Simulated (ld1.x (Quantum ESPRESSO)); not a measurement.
PBEsol ultrasoft dataset for Fe, scalar-relativistic all-electron reference.

Input for ld1.x (Quantum ESPRESSO) 7.5:

```
&input
   title='Fe', zed=26., rel=1, dft='PBESOL', iswitch=3,
   config='[Ar] 3d6 4s2 4p0',
   nld=3, rlderiv=1.90, eminld=-9.0, emaxld=5.0, deld=0.04
 /
 &inputp
   pseudotype=3, tm=.true., lloc=-1, rcloc=1.10,
   nlcc=.false.,
   which_augfun='PSQ', rmatch_augfun=0.80,
   file_pseudopw='Fe.UPF', file_wfcaegen='ae.wfc', file_wfcncgen='nc.wfc', file_beta='beta', file_chi='chi', file_wfcusgen='us.wfc'
 /
6
3S  1  0   2.00   0.00  1.15  1.30  0.0
4S  2  0   2.00   0.00  1.15  1.30  0.0
3P  2  1   6.00   0.00  1.25  1.75  0.0
4P  3  1   0.00   0.00  1.25  1.75  0.0
3D  3  2   6.00   0.00  0.90  1.20  0.0
3D  3  2   0.00  -0.15  0.90  1.20  0.0
 &test
   configts(1)='3s2 3p6 3d6 4s2 4p0'
 /
```

Command:

```bash
ld1.x < Fe.in > Fe.out
```

The program printed (shortened: banner, matrices, multipoles, cross overlaps and the repeated all-electron block are left out):

```
[... start of the log left out ...]

     normalization and overlap integrals

     s(1S/1S) =  1.000000  <r> =   0.0585  <r2> =    0.0046  r(max) =   0.0385
     s(2S/2S) =  1.000000  <r> =   0.2672  <r2> =    0.0843  r(max) =   0.2213
     s(2P/2P) =  1.000000  <r> =   0.2357  <r2> =    0.0683  r(max) =   0.1790
     s(3S/3S) =  1.000000  <r> =   0.8113  <r2> =    0.7603  r(max) =   0.6990
     s(3P/3P) =  1.000000  <r> =   0.8582  <r2> =    0.8698  r(max) =   0.7167
     s(3D/3D) =  1.000000  <r> =   1.1413  <r2> =    1.7660  r(max) =   0.7078
     s(4S/4S) =  1.000000  <r> =   2.9755  <r2> =   10.3099  r(max) =   2.4095
     s(4P/4P) =  1.000000  <r> =   4.4149  <r2> =   23.5862  r(max) =   3.2933

     ------------------------ End of All-electron run ------------------------

     --------------------- Generating US pseudopotential ---------------------

      Generating local potential from pseudized AE potential:
      Matching radius rcloc =   1.1000

      Local pseudo, rcloc= 1.096 Estimated cut-off energy=    20.63 Ry
      Wfc-us  3S rcutus= 1.306  Estimated cut-off energy=    31.52 Ry
      Wfc-us  4S rcutus= 1.306  Estimated cut-off energy=    63.89 Ry
      Wfc-us  3P rcutus= 1.763  Estimated cut-off energy=    28.04 Ry
      Wfc-us  4P rcutus= 1.763  Estimated cut-off energy=    53.21 Ry
      Wfc-us  3D rcutus= 1.212  Estimated cut-off energy=    78.01 Ry
      Wfc-us  3D rcutus= 1.212  Estimated cut-off energy=    79.95 Ry

     Q pseudized with Bessel functions
     Expected ecutrho=     607.7127 due to l1=  2   l2=  2

 %%%%%%%%%%%%%%%%%%%%%%%%%%%%%%%%%%%%%%%%%%%%%%%%%%%%%%%%%%%%%%%%%%%%%%%%%%%%%%
     Error in routine chargeps (1):
     negative rho
 %%%%%%%%%%%%%%%%%%%%%%%%%%%%%%%%%%%%%%%%%%%%%%%%%%%%%%%%%%%%%%%%%%%%%%%%%%%%%%

     stopping ...
```

The run stopped because the spherical valence density built from the smooth waves and the augmentation charge turned negative at some radius.

The run took about 0.12 s on one core of a shared server CPU.
